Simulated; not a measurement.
The numbers below are computed, except where a source is named.
Coulomb parameter of the 5f shell of the californium ion Cf+ in the model configuration [Rn] 5f9 6d1 7s1, as a second difference U = [E(n + 0.5) + E(n - 0.5) - 2 E(n)] / (0.5)^2 with all orbitals relaxed. "Bare": the charge of the atom changes with n. "Screened": the 6d shell takes up the change at fixed total charge, which measures U(5f,5f) + U(6d,6d) - 2 U(5f,6d). Code: a radial shooting solver on a logarithmic mesh with Libxc functionals. Model: Dirac Kohn-Sham, PBE, spin-unpolarised, spherical densities, finite nucleus; open shells are shared between the two j in proportion to 2j + 1; Fermi nuclear charge, rms radius 5.84 fm (estimated from 0.836 A^(1/3) + 0.57 fm).

case                  configuration  E - E(n) (eV)
start              [Rn] 5f9 6d1 7s1          0.000
bare +0.5        [Rn] 5f9.5 6d1 7s1         -5.821
bare -0.5        [Rn] 5f8.5 6d1 7s1          8.961
screened +0.5  [Rn] 5f9.5 6d0.5 7s1         -3.093
screened -0.5  [Rn] 5f8.5 6d1.5 7s1          3.837

U(bare) = 12.557 eV, U(screened by 6d) = 2.975 eV, against the Slater integral F0(5f,5f) = 21.403 eV with frozen orbitals.

Time and hardware: 5 timed runs behind this took 0.18 to 0.2 s of wall time each (median 0.19 s), on one thread (processor not recorded).
